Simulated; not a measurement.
Input for the program:
Input:
```yaml
crystal:
  periodic: [false, false, false]
  atoms:
    - {symbol: Te, position_ang: [-0.01061858, 0.00295013, 0.28505227]}
    - {symbol: F, position_ang: [1.14851292, 1.60409032, 0.11390780]}
    - {symbol: F, position_ang: [1.18532124, -0.83746182, -0.85961877]}
    - {symbol: F, position_ang: [-1.15503896, -1.60227721, 0.06128147]}
    - {symbol: F, position_ang: [-1.11744340, 0.81860351, -0.96253919]}
basis:
  gaussian:
    orbitals: def2-SVPD
hamiltonian:
  xc: r2scan
total_charge: 1
magnetization: {spin_polarized: true, initial_magnetization: 1}
```

### Question
Predict the total energy from R2SCAN/def2-SVPD.

### Answer
-666.602412 Ha

### Question
What is the computed number of basis functions (R2SCAN/def2-SVPD)?

### Answer
127

### Question
Estimate the <S^2> that R2SCAN/def2-SVPD returns for this input.

### Answer
0.762
